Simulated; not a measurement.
Np+, 92 electrons, occupied as [Rn] 5f4 6d2 (not the ground configuration).

Calculated with a radial shooting solver on a logarithmic mesh with Libxc functionals: scalar-relativistic Kohn-Sham, PBEsol, spin-unpolarised, spherical densities, point nucleus.

Energy parts (eV):
total: -782600.55
kinetic: 925968.67
electron-nucleus: -1985884.86
Hartree: 290218.09
exchange-correlation: -12902.46

Orbitals (lengths in bohr, moments of r in powers of bohr; <r^-3> diverges for s and p1/2; r(max) is where P^2 peaks; r(90%) holds 90 % of the orbital's charge):
orbital  occ.  eigenvalue (eV)    r(max)  r(90%)       <r^4>  <r^-3>
1s          2        -119197.0  0.007955  0.0249   1.842e-07       -
2s          2        -22384.23   0.04746  0.0881  0.00002511       -
2p          6        -18514.03   0.04071  0.0862  0.00002318   49760
3s          2        -5676.227    0.1345   0.214   0.0008859       -
3p          6        -4605.524    0.1376   0.224    0.001067   12120
3d         10        -3695.572    0.1125   0.211   0.0008251    1333
4s          2        -1460.185    0.2993   0.450     0.01782       -
4p          6        -1110.801    0.3206   0.490     0.02493    3206
4d         10        -765.7181    0.3235   0.520     0.03123   322.0
4f         14        -401.7964    0.2803   0.538     0.03539   72.27
5s          2        -330.9188    0.6201   0.920      0.3167       -
5p          6        -222.2163    0.6899    1.05      0.5252   769.8
5d         10        -109.5339    0.7788    1.25       1.073   63.23
6s          2         -54.9245     1.316    2.04       7.656       -
6p          6         -29.0217     1.579    2.58       19.33   122.0
5f          4          -9.2299     1.018    2.30       14.74   6.165
6d          2          -7.1128     2.335    4.62       195.5   4.230

The highest occupied level is 6d at -7.113 eV. Summed over all electrons, <r^2> = 74.85 bohr^2, which gives a Langevin (diamagnetic) susceptibility term of -59.3 x 10^-6 cm^3/mol. The density falls to 0.001 e/bohr^3 at r = 4.50 bohr.

The calculation behind this needed 0.22 s of wall time on one thread (processor not recorded).
